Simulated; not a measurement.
Valence configurations of Bk+ (all share [Rn]). Method: Dirac Kohn-Sham, PBE, spin-unpolarised, spherical densities, point nucleus; open shells are shared between the two j in proportion to 2j + 1; computed with a radial shooting solver on a logarithmic mesh with Libxc functionals. Energies are relative to 5f9 7s1; eigenvalues in eV.

valence              E (eV)  e(5f5/2)  e(5f7/2)  e(6d3/2)  e(6d5/2)  e(7p1/2)
5f9 7s1               0.000   -10.775    -9.316         -         -         -
5f10                  0.916    -6.412    -5.054         -         -         -
5f9 6d0.5 7s0.5       1.358   -10.265    -8.809    -6.599    -6.039         -
5f9.5 6d0.5           1.553    -8.046    -6.640    -5.715    -5.239         -
5f8.5 7s1 7p0.5       2.978   -14.116   -12.605         -         -    -6.783
5f9 7p1               4.098   -12.311   -10.848         -         -    -6.743
5f8 6d1 7s1           4.685   -14.738   -13.185    -8.231    -7.512         -
5f8 7s1 7p1           7.268   -17.600   -16.037         -         -    -7.622
5f8 6d0.5 7s0.5 7p1   8.183   -16.899   -15.338    -9.814    -9.021    -7.401
5f7 7s1 7p2          20.128   -24.873   -23.206         -         -    -9.165

NIST lists [Rn] 5f9 7s1 as the ground configuration; this level of theory agrees among the configurations tried. The energies are those of spherical spin-averaged densities, not of single terms.

Time and hardware: 10 timed runs behind this needed 0.17 to 0.22 s of wall time each (median 0.2 s), on one thread (processor not recorded).
